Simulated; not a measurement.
CuC₄O₄, that is [Cu(CO)4]+ with one electron more. The state is a doublet with charge 0. Geometry PBE0-D4/def2-SVP, that of the charge +1 singlet; atoms count from 1.

```xyz
9

Cu    0.000    0.003    0.002
C    -1.442   -0.421   -1.318
O    -2.246   -0.664   -2.060
C     0.395    1.961   -0.048
O     0.614    3.060   -0.078
C     1.649   -1.025   -0.469
O     2.573   -1.602   -0.733
C    -0.603   -0.512    1.837
O    -0.939   -0.800    2.867
```

(1) Estimate the Mulliken populations from the PBE0/def2-TZVP orbitals of the program.

(2) Where does the spin sit?

(3) And the Mayer bond orders between heavy atoms (over 0.3)?

## Answers

(1) 
```
atom  charge (e)  spin (α − β)  d electrons
 Cu1        0.04          0.10         9.69
  C2       -0.02          0.17            –
  O3        0.02          0.05            –
  C4       -0.02          0.17            –
  O5        0.02          0.05            –
  C6       -0.03          0.18            –
  O7        0.01          0.05            –
  C8       -0.02          0.17            –
  O9        0.02          0.05            –
```
Mulliken values depend strongly on the basis.

(2) Summed by element: Cu 0.10, C 0.69, O 0.21, of 1 unpaired in all. Largest on single atoms: C6 0.18, C8 0.17, C2 0.17.

(3) Cu1–C2 0.66 (2.00 Å); Cu1–C4 0.66 (2.00 Å); Cu1–C6 0.66 (2.00 Å); Cu1–C8 0.66 (2.00 Å); C2–O3 2.31 (1.12 Å); C4–O5 2.31 (1.12 Å); C6–O7 2.30 (1.12 Å); C8–O9 2.31 (1.12 Å).
